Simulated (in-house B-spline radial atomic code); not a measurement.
## Removing one electron from the actinium ion Ac³⁺

Closed shell [Xe] 4f14 5d10 6s2 6p6. Computed with an all-electron radial atomic-structure program (B-spline basis): Koopmans values of Dirac-Hartree-Fock plus a diagonal self-energy, in second order or with its direct term screened (direct RPA, with the hole-particle interaction, or full time-dependent Hartree-Fock), linearised in energy; no-pair Dirac-Coulomb Hamiltonian, finite nucleus. Shifts add to the Koopmans value (the ΔSCF shift is orbital relaxation alone); the final value takes TDHF screening with Breit and QED.

Command:
```bash
python run_mb.py task.json out
```
Settings (nuclear radius in fm, box in bohr, cutoff in hartree):
```
basis_form          2
Z                   89
core_configuration  [Xe] 4f14 5d10 6s2 6p6
rms_radius          5.66974
mass_number         227
speed_of_light      137.036
box_radius          13.958
lmax                7
intervals           62
virtual_cutoff      31684.0
```

Cost of the run: 4.3 min on 1 thread of Arm Neoverse N1, on a shared host.

Energies in eV:

```csv
subshell,Koopmans,ΔSCF shift,second order,direct RPA,hole-particle,TDHF,Breit + QED,final
6p3/2,44.37,-0.486,?,?,?,?,?,?
6p1/2,52.07,-0.666,0.461,0.607,0.320,0.344,-0.098,52.32
```

Question: What does the self-energy do to 6p3/2?

Answer: It shifts the removal energy by 0.832 eV in second order, 0.666 with direct RPA, 0.594 with the hole-particle term and 0.647 with TDHF screening (quasi-particle weight 0.961); Breit and QED add -0.018 eV. The final value is 45.00 eV, against 44.8 ± 1.4 eV (NIST, semi-empirical).
